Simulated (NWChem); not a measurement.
```tsv
	SMILES	formula	geometry optimised at
A	[Cl][Ca][SH]	CaHSCl	PBE0/def2-SVP
B	CNB(C)Cl	C2H7BClN	PBE0/def2-SVP
C	Cl[SiH2]F	SiH2ClF	B3LYP/6-31G* (spherical d)
D	C#C[Si@@H](N)F	C2H4FNSi	PBE0/def2-SVP
```

Task: Rank by lowest singlet excitation energy, lowest first, as NWChem gives it at PBE/6-31+G*, full TDDFT. Flexible species stand in one conformer each, which need not be the lowest.

Result: A (2.87 eV), D (5.38 eV), B (5.71 eV), C (6.93 eV)
